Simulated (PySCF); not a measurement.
PySCF input:

```python
from pyscf import gto, scf, dft

mol = gto.M(
    atom='''
    Sb    0.00020347   -0.00057521    0.05360724
    H    -0.91134945   -1.07727245   -0.91954118
    H    -0.49094307    1.33948235   -0.89520480
    H     1.39191538   -0.23287408   -0.91922302
    ''',
    basis='def2-tzvpd',
    ecp='def2-tzvp',
    charge=0,
    spin=0,
    verbose=4,
)

mf = dft.RKS(mol, xc='tpss').density_fit(auxbasis='def2-universal-jkfit')
mf.grids.level = 3
mf.conv_tol = 1e-9
mf.max_cycle = 100
mf.max_memory = 1500
mf.kernel()
if not mf.converged:
    mf = mf.newton()
    mf.kernel(mf.make_rdm1())
mf.analyze()
```

Question: Which total energy does the run end on?

Answer: -241.94247 Eh (TPSS/def2-TZVPD).
